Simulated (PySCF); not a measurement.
```xyz
20

C     -2.9853     0.7620    -0.3048
C     -1.6068     0.9848    -0.3180
C     -0.7357    -0.0892    -0.0767
C      0.7357     0.0892    -0.0804
C      1.3333     1.2739     0.3780
C      2.7247     1.3899     0.3546
N      3.5400     0.4294    -0.0873
C      2.9759    -0.6984    -0.5258
C      1.5970    -0.9184    -0.5423
C     -1.3236    -1.3403     0.1682
C     -2.7153    -1.4536     0.1619
N     -3.5400    -0.4294    -0.0698
H     -3.6730     1.5932    -0.4993
H     -1.2184     1.9810    -0.5383
H      0.7255     2.0903     0.7725
H      3.2006     2.3084     0.7173
H      3.6558    -1.4767    -0.8913
H      1.2001    -1.8567    -0.9344
H     -0.7072    -2.2146     0.3860
H     -3.1834    -2.4249     0.3592
```

Charge 0, multiplicity 1.

Problem. Give the Mulliken and meta-Löwdin atomic charges from TPSSh-D3(BJ)/def2-TZVP // B3LYP-D3(BJ)/def2-SVP (PySCF).

Solution. 
```csv
atom,Mulliken (e),meta-Löwdin (e)
C1,-0.05,0.01
C2,-0.14,-0.14
C3,0.08,0.03
C4,0.08,0.03
C5,-0.14,-0.14
C6,-0.05,0.01
N7,-0.19,-0.25
C8,-0.05,0.01
C9,-0.14,-0.14
C10,-0.14,-0.14
C11,-0.05,0.01
N12,-0.19,-0.25
H13,0.12,0.12
H14,0.12,0.12
H15,0.12,0.12
H16,0.12,0.12
H17,0.12,0.12
H18,0.12,0.12
H19,0.12,0.12
H20,0.12,0.12
```
